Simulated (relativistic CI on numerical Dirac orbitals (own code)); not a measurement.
# One change at a time: Fr¹⁴⁺

Base calculation: Dirac-Coulomb-Breit CI, KLI orbitals optimised for each configuration, a model potential for QED, unscaled Slater integrals.

Configuration list (outside the closed core [Kr] 4d10 4f14): 5s²5p⁶5d⁵, 5s²5p⁶5d⁴5f, 5s²5p⁵5d⁶, 5s²5p⁶5d⁴6s, 5s²5p⁶5d⁴6p, 5s²5p⁶5d⁴5g, 5s5p⁶5d⁶, 5s²5p⁵5d⁵5f, 5s²5p⁶5d³5f6s, 5s²5p⁶5d³6s6p, 5s²5p⁶5d⁴6d, 5s²5p⁵5d⁵5g, 5s²5p⁶5d⁴7s, 5s5p⁶5d⁵5f, 5s²5p⁶5d³6s², 5s²5p⁶5d²5f6s², 5s²5p⁶5d²6s²6p, 5s²5p⁶5d²5g6s², 5s²5p⁶5d³6p², 5s²5p⁶5d²5f6p², 5s²5p⁶5d²6s6p², 5s²5p⁶5d²6p³, 5s²5p⁶5d²5g6p², 5p⁶5d⁷, 5p⁵5d⁸. Double excitations out of closed p, d and f shells are left out; levels of such configurations are missing from the list, as are those of other unlisted configurations, and high levels can miss mixing partners. These lack a partner that the ground configuration has and come out too high: 5s²5p⁵5d⁵5f, 5s²5p⁵5d⁵5g.

Variants: (1) one mean potential for all configurations. Shifts of the energy above 5s²5p⁶5d⁵ ⁶S5/2, in cm⁻¹, for the lowest level and the first level of each name with at least 55 % of one term (blank where a level changes its place among those of its configuration and J or its character, or is not in the variant):

```csv
Level,Base,Δ(1)
5s²5p⁶5d⁵ ⁶S5/2,0,0
5s²5p⁶5d⁵ ²I11/2,93241,-114
5s²5p⁶5d⁵ ⁴D1/2,100721,-127
5s²5p⁶5d⁵ ²I13/2,101929,-119
5s²5p⁶5d⁵ ²G7/2,119547,-136
5s²5p⁶5d⁵ ⁴F5/2,123380,-143
5s²5p⁶5d⁵ ²G9/2,144823,-159
5s²5p⁶5d⁵ ²H11/2,158570,-195
5s²5p⁶5d⁵ ²P3/2,173076,-174
5s²5p⁶5d⁵ ²P1/2,200414,-220
5s²5p⁶5d⁴6s ⁶D3/2,576842,-779
5s²5p⁶5d⁴6s ⁶D5/2,593351,-759
5s²5p⁶5d⁴6s ⁴H11/2,645990,-677
5s²5p⁶5d⁴6s ⁴H13/2,652409,-668
```

At this charge energies of transitions that change n are usually good to better than 1 %, and those within a shell (Δn = 0) to a few per cent. Terms inside the open d or f shell come out 10 to 20 % too wide with unscaled integrals. Levels and lines within the n = 5 or 6 shells can be off by up to 10 % or somewhat more, and those that change n by about 2 %, since core polarisation is missing.

Ionisation energy from the two ground configurations alone: base 293.055 eV. The NIST ASD value (theoretical) is 293 eV.

LS names give the leading component of a level, which can be under half, so a name can repeat, a term be missing and a line seem to break the LS rules.

Of two timed runs behind this, the shorter took 12 s of wall time and the longer 13 s, on one thread of Intel Xeon 6975P-C (Granite Rapids). The hosts were shared, so the times are rough.
